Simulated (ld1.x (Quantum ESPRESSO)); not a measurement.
## bismuth (Bi): RRKJ pseudisation with LDA (PZ), scalar-relativistic reference atom.

- Element: bismuth (Bi)
- Generator: ld1.x (Quantum ESPRESSO) 7.5
- Type: norm-conserving RRKJ (Kleinman–Bylander form)
- Functional: LDA (PZ)
- Relativity: scalar-relativistic
- Frozen core: [Xe] 4f14 5d10
- Valence charge: 5
- Reference configuration: 6s2 6p1.5 (charge +1.5)
- Partial waves: 6p (bound): rc 2.15 bohr; 6d channel at 0.35 Ry: rc 2.00 bohr; 6s (bound): rc 1.60 bohr
- Local potential: the s channel
- Core correction: none

All-electron outer shells of the reference configuration (LDA (PZ), scalar-relativistic, ld1.x):

| shell | level (eV) | outermost node (bohr) | outermost maximum (bohr) |
| --- | --- | --- | --- |
| 5d | -39.89 | 0.51 | 1.03 |
| 6s | -26.69 | 0.98 | 1.83 |
| 6p | -15.54 | 1.14 | 2.32 |

Does the generator finish with these settings?

No. ld1.x (Quantum ESPRESSO) 7.5 stopped with "compute_phi: phi has nodes before r_c": the RRKJ expansion in Bessel functions gave a pseudo-wave with a node inside its radius. Before that it printed "This function has    1 nodes for 0 < r <    2.130".

The run behind this lasted 0.11 s of wall time on one thread (processor not recorded).
